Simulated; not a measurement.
Si(F)2(Me)2 (C2H6F2Si), SMILES C[Si](C)(F)F.

The structure is a stationary point at ωB97X-D3(BJ)/def2-SVP.

Two levels are set side by side: PBE/def2-TZVPD and PBE0/def2-TZVPD. Energy differences of separate SCF runs at the same geometry; the states with an electron removed or added have multiplicity 2 and 2. Differences are taken from unrounded values.

| quantity | PBE0 | PBE | PBE minus PBE0 |
|---|---|---|---|
| vertical ionisation energy (eV) | 11.19 | 10.78 | -0.42 |
| vertical singlet–triplet gap (eV) | 7.88 | 7.30 | -0.58 |
